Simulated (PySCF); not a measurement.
C₃H₂F₂O₂. Atoms are numbered in the order given.

```xyz
9

C      0.0000     0.0000     2.4903
C      0.0000     0.0000     1.1678
O     -1.0178     0.0000     0.2263
C      0.0000     0.0000    -0.7333
F      0.0000    -1.0728    -1.5127
F      0.0000     1.0728    -1.5127
O      1.0178     0.0000     0.2263
H     -0.9458     0.0000     3.0291
H      0.9458     0.0000     3.0291
```

The structure is a stationary point at TPSSh-D3(BJ)/def2-SVP. The structure was generated by enumeration, and PubChem lists no compound with its InChIKey, so it may never have been made.

Method: ωB97X/def2-TZVP (PySCF).

Atomic charges (e):

```json
[
 {"atom": "C1", "meta-Löwdin": "-0.38", "Mulliken": "-0.30"},
 {"atom": "C2", "meta-Löwdin": "0.41", "Mulliken": "[?]"},
 {"atom": "O3", "meta-Löwdin": "-0.36", "Mulliken": "[?]"},
 {"atom": "C4", "meta-Löwdin": "0.88", "Mulliken": "[?]"},
 {"atom": "F5", "meta-Löwdin": "-0.25", "Mulliken": "-0.14"},
 {"atom": "F6", "meta-Löwdin": "-0.25", "Mulliken": "-0.14"},
 {"atom": "O7", "meta-Löwdin": "-0.36", "Mulliken": "[?]"},
 {"atom": "H8", "meta-Löwdin": "0.15", "Mulliken": "0.17"},
 {"atom": "H9", "meta-Löwdin": "0.15", "Mulliken": "0.17"}
]
```

**Question.** What belongs in the gaps? (An estimate is asked for; the answer gives what the named calculation found.)

**Answer.** 
- C2, Mulliken: 0.28
- O3, Mulliken: -0.28
- C4, Mulliken: 0.55
- O7, Mulliken: -0.28

**Question.** Give the Mayer and Wiberg (Löwdin basis) orders of the bonds. (An estimate is asked for; the answer gives what the named calculation found.)

**Answer.** 
```
bond   Mayer  Wiberg
-----  -----  ------
C1–C2   1.79    2.14
C2–O3   1.03    1.45
O3–C4   1.07    1.43
C4–F5   1.18    1.82
C4–F6   1.18    1.82
C2–O7   1.03    1.45
C4–O7   1.07    1.43
C1–H8   0.96    0.87
C1–H9   0.96    0.87
```
